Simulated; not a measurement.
Results of a calculation; reference values are marked as such.
Species: N III. Configuration: 1s1 2s2 2p1 3d1 (not the ground configuration).

Level of theory: non-relativistic Kohn-Sham, B86b exchange with PBE correlation, spin-unpolarised, spherical densities, point nucleus (a radial shooting solver on a logarithmic mesh with Libxc functionals).

Energy parts (eV):
part                     energy
total                  -987.747
kinetic                 984.980
electron-nucleus      -2187.692
Hartree                 317.901
exchange-correlation   -102.935

Orbitals (lengths in bohr, moments of r in powers of bohr):
\begin{tabular}{lrrr}
orbital & occ. & eigenvalue (eV) & <1/r> \\ \hline
1s & 1 & -499.7739 & 6.892 \\
2s & 2 & -65.6335 & 1.416 \\
2p & 1 & -55.5977 & 1.377 \\
3d & 1 & -11.3700 & 0.3840 \\
\end{tabular}

The highest occupied level is 3d at -11.370 eV. The density falls to 0.001 e/bohr^3 at r = 4.00 bohr. The electron density at the nucleus is 124.3 e/bohr^3.

Run time: the calculation behind this took 0.06 s (wall time) on one thread (processor not recorded).
